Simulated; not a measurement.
Reactions of H₈O₂Si₃ (`O[SiH2][SiH](O)[SiH3]`).

Isolated molecules relaxed with PBE0-D4/def2-TZVP; ΔE leaves out vibrations. CCSD(T)/CBS adds triple-zeta CCSD(T) − MP2 to the extrapolated MP2 energy (def2 sets, frozen cores). This one scheme is used for every species. No spin–orbit coupling; open shells (•) take unrestricted orbitals. For Ge outer-core shells are correlated without core-valence functions, which leaves a few kJ/mol of doubt a bond. Scalar relativity is left out up to krypton. Each species was taken in one conformer, which may not be the lowest.

| reaction | CCSD(T)/CBS(def2) (kcal/mol) |
| --- | --- |
| `O[SiH2][SiH](O)[SiH3]` → `[SiH3]`• + `O[SiH][SiH2]O`• | 77.5 |
| `O[SiH2][SiH](O)[SiH3]` + `F[SiH3]` → `O[SiH](F)[SiH3]` + `O[SiH2][SiH3]` | -5.5 |
| `O[SiH2][SiH](O)[SiH3]` + `CCCF` → `C[SiH](O)[SiH2]O` + `FCC[SiH3]` | -8.8 |
| `O[SiH2][SiH](O)[SiH3]` + `CB(S)S` → `O[SiH2][SiH](O)S` + `CB([SiH3])S` | 2.6 |
| `O[SiH2][SiH](O)[SiH3]` + `[CH3][Ge]([F])([F])[Cl]` → `[CH3][Ge]([F])([F])[SiH3]` + `O[SiH2][SiH](O)Cl` | -11.1 |
| `O[SiH2][SiH](O)[SiH3]` + H₂ → `O[SiH2][SiH3]` + `O[SiH3]` | ? |
| `O[SiH2][SiH](O)[SiH3]` → `O[SiH](O)[SiH3]` + `[SiH2]` | ? |
| `O[SiH2][SiH](O)[SiH3]` + HCl → `O[SiH2][SiH]([SiH3])Cl` + H₂O | -5.5 |
| `O[SiH2][SiH](O)[SiH3]` + `B[N](C)[GeH3]` → `C[N]([GeH3])[SiH2]O` + `B[SiH](O)[SiH3]` | 21.5 |
| `O[SiH2][SiH](O)[SiH3]` + H₂S → `O[SiH2][SiH](O)S` + SiH₄ | ? |

Task: Fill in the missing values. (An estimate is asked.)

Result: The calculation gave: `O[SiH2][SiH](O)[SiH3]` + H₂ → `O[SiH2][SiH3]` + `O[SiH3]`: -5.7 kcal/mol; `O[SiH2][SiH](O)[SiH3]` → `O[SiH](O)[SiH3]` + `[SiH2]`: +49.0 kcal/mol; `O[SiH2][SiH](O)[SiH3]` + H₂S → `O[SiH2][SiH](O)S` + SiH₄: -18.0 kcal/mol.

Largest T1 diagnostic: 0.015, for `O[SiH][SiH2]O`•.

Wall-clock times of runs on species here (2 to 14 atoms): PBE0-D4/def2-TZVP relaxation (27 runs), 0.15 s to 7.6 min each on 2 to 4 threads, plus one NVIDIA H100 GPU for 4 of the runs; PBE0-D4/def2-TZVP vibrational analysis (18 runs), 0.15 s to 5 min each on 2 to 4 threads, plus one NVIDIA H100 GPU for 2 of the runs. They ran on various AMD EPYC, Arm Neoverse and Intel Xeon processors (where recorded). Some hosts and some GPUs were shared with other jobs. The program was a development build.
